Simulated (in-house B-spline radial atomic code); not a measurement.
**Removing one electron from Es XXXII (Es31+)**

Closed shell [Xe] 4f14. Computed with an all-electron radial atomic-structure program (B-spline basis): Koopmans values of Dirac-Hartree-Fock plus a diagonal self-energy, in second order or with its direct term screened (direct RPA, with the hole-particle interaction, or full time-dependent Hartree-Fock), linearised in energy; no-pair Dirac-Coulomb Hamiltonian, finite nucleus. Shifts add to the Koopmans value (the ΔSCF shift is orbital relaxation alone); the final value takes TDHF screening with Breit and QED.

Command:
```bash
python run_mb.py task.json out
```
Settings (nuclear radius in fm, box in bohr, cutoff in hartree):
```
basis_form          2
Z                   99
core_configuration  [Xe] 4f14
rms_radius          5.85048
mass_number         252
speed_of_light      137.036
box_radius          3.497
lmax                7
intervals           57
virtual_cutoff      39204.0
```

Cost of the run: 89 s on 1 thread of Intel(R) Xeon(R) Platinum 8488C, on a shared host.

Energies in eV:

```tsv
subshell	Koopmans	ΔSCF shift	second order	direct RPA	hole-particle	TDHF	Breit + QED	final
5p3/2	1057.04	-0.593	?	?	?	?	?	?
```

Question: What does the self-energy do to 5p3/2?

Answer: It shifts the removal energy by 1.523 eV in second order, 1.264 with direct RPA, 1.319 with the hole-particle term and 1.368 with TDHF screening (quasi-particle weight 0.993); Breit and QED add -1.110 eV. The final value is 1057.30 eV, against 1060 ± 50 eV (NIST, tabulated theory).
